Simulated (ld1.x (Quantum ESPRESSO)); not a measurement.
# LDA (PZ) TM dataset for einsteinium (Es), scalar-relativistic all-electron reference.

einsteinium (Es), norm-conserving Troullier–Martins (Kleinman–Bylander form), made with ld1.x (Quantum ESPRESSO) 7.5 (LDA (PZ), scalar-relativistic). Core [Xe] 4f14 5d10, reference 5f11 6s2 6p6 6d0 7s1.75 7p0.25. Waves: 6s (bound): rc 2.25 bohr; 6p (bound): rc 2.35 bohr; 6d (bound, empty): rc 0.85 bohr; 5f (bound): rc 1.05 bohr. Local part: all-electron potential smoothed inside 0.70 bohr (lloc = -1). Core correction: Bessel-smoothed model core inside 0.65 bohr.

Occupied shells without a wave of their own: 7p, 7s. They enter only through the test configuration that unscreens the potential, and ld1.x also counts them in the model core charge.

All-electron outer shells of the reference configuration (LDA (PZ), scalar-relativistic, ld1.x):

```tsv
shell	level (eV)	outermost node (bohr)	outermost maximum (bohr)
5p	-272.58	0.36	0.62
5d	-131.99	0.38	0.69
6s	-58.95	0.67	1.15
6p	-25.25	0.77	1.43
5f	-5.19	0.38	0.84
7s	-4.54	1.53	3.17
7p	-1.17	2.02	4.98
6d	-1.16	0.93	2.38
```

Task: Does the generator finish with these settings?

Result: No. ld1.x (Quantum ESPRESSO) 7.5 stopped with "run_pseudo: Errors in PS-KS equation": the pseudo-atom solver did not find the valence states with the expected number of nodes, which is the usual sign of a ghost state. The 6d radius of 0.85 bohr lies inside the outermost node of the all-electron wave at 0.93 bohr. Before that it printed "Warning: n=3, l=1 expected 1 nodes, found 2".

The calculation behind this lasted 0.55 s of wall time on one thread (processor not recorded).
